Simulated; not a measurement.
Reactions of `FCC=C[SiH3]`.

Gas-phase electronic energies from the program, PBE0-D4/def2-TZVP geometries. CBS: MP2 limit from def2 TZ/QZ plus the TZ coupled-cluster correction, frozen cores. This one scheme is used for every species. Double bonds are as drawn, so ΔE can hold a change between cis and trans. Functionals use def2-TZVPP. B3LYP here is the variant with VWN-RPA as its local correlation; programs differ in this. Elements past krypton have def2 core potentials. For Br, Ga, I outer-core shells are correlated without core-valence functions, which leaves a few kJ/mol of doubt a bond. Scalar relativity is left out up to krypton. One conformer a species, not always the lowest.

```json
{"reaction": "`FC/C=C/[SiH3]` + SiH₄ → `[SiH3]/C=C/C[SiH3]` + H–F", "ωB97M-V (eV)": "-0.77", "PBE0-D4 (eV)": "-0.83", "ωB97X-V (eV)": "-0.70", "B3LYP-D4 (eV)": "-0.74"}
{"reaction": "`FC/C=C/[SiH3]` + H₂O → `OCF` + `C=C[SiH3]`", "ωB97M-V (eV)": "0.24", "PBE0-D4 (eV)": "0.27", "ωB97X-V (eV)": "0.22", "B3LYP-D4 (eV)": "0.23"}
{"reaction": "`FC/C=C/[SiH3]` + `[Cl][GaH2]` → `[SiH3][GaH][Cl]` + `C=CCF`", "ωB97M-V (eV)": "-0.17", "PBE0-D4 (eV)": "-0.26", "ωB97X-V (eV)": "-0.19", "B3LYP-D4 (eV)": "-0.23"}
{"reaction": "`FC/C=C/[SiH3]` + HI → `[SiH3]I` + `C=CCF`", "ωB97M-V (eV)": "-0.82", "PBE0-D4 (eV)": "-0.85", "ωB97X-V (eV)": "-0.83", "B3LYP-D4 (eV)": "-0.81"}
{"reaction": "`FC/C=C/[SiH3]` + `[SiH3]O[SiH3]` → `[SiH3]O[SiH2][SiH3]` + `C=CCF`", "ωB97M-V (eV)": "0.11", "PBE0-D4 (eV)": "-0.03", "ωB97X-V (eV)": "0.05", "B3LYP-D4 (eV)": "0.04"}
{"reaction": "`FC/C=C/[SiH3]` + HBr → `FC/C=C/Br` + SiH₄", "ωB97M-V (eV)": "0.58", "PBE0-D4 (eV)": "0.56", "ωB97X-V (eV)": "0.56", "B3LYP-D4 (eV)": "0.53"}
{"reaction": "`FC/C=C/[SiH3]` + `C#C` → `C#C/C=C\\[SiH3]` + `CF`", "ωB97M-V (eV)": "-0.10", "PBE0-D4 (eV)": "-0.21", "ωB97X-V (eV)": "-0.11", "B3LYP-D4 (eV)": "-0.23"}
{"reaction": "`FC/C=C/[SiH3]` + `CBCl` → `CB([SiH3])Cl` + `C=CCF`", "ωB97M-V (eV)": "0.25", "PBE0-D4 (eV)": "0.17", "ωB97X-V (eV)": "0.22", "B3LYP-D4 (eV)": "0.21"}
{"reaction": "`FC/C=C/[SiH3]` + `C=C[SiH2]N` → `C=C[SiH2]N[SiH3]` + `C=CCF`", "ωB97M-V (eV)": "-0.55", "PBE0-D4 (eV)": "-0.51", "ωB97X-V (eV)": "-0.55", "B3LYP-D4 (eV)": "-0.56"}
{"reaction": "`FC/C=C/[SiH3]` + H–F → `F/C=C\\CF` + SiH₄", "ωB97M-V (eV)": "0.72", "PBE0-D4 (eV)": "0.75", "ωB97X-V (eV)": "0.67", "B3LYP-D4 (eV)": "0.68"}
```

Question: Give the CCSD(T)/CBS values in the same order. (An estimate is asked.)

Answer: the program gave: -0.89, 0.31, -0.22, -0.86, 0.07, 0.57, -0.13, 0.22, -0.58, 0.86 eV.

Largest T1 diagnostic: 0.013, for `C#C`.

Wall-clock times of runs on species here (2 to 15 atoms): PBE0-D4/def2-TZVPP single point (24 runs), 0.15 to 6.5 s each on 2 to 4 threads; B3LYP-D4/def2-TZVPP single point (24 runs), 0.25 to 11 s each on 2 to 4 threads; wB97X-V/def2-TZVPP single point (24 runs), 0.4 to 18 s each on 2 to 4 threads; wB97M-V/def2-TZVPP single point (24 runs), 0.55 to 27 s each on 2 to 4 threads; CCSD(T)/def2-TZVPP single point (24 runs), 0.25 s to 20 min each on 2 to 4 threads, plus one NVIDIA H100 GPU for 2 of the runs; PBE0-D4/def2-TZVP vibrational analysis (22 runs), 0.8 s to 7.9 min each on 2 to 4 threads. They ran on various AMD EPYC and Arm Neoverse processors (where recorded). Some hosts and some GPUs were shared, and the program was a development build.
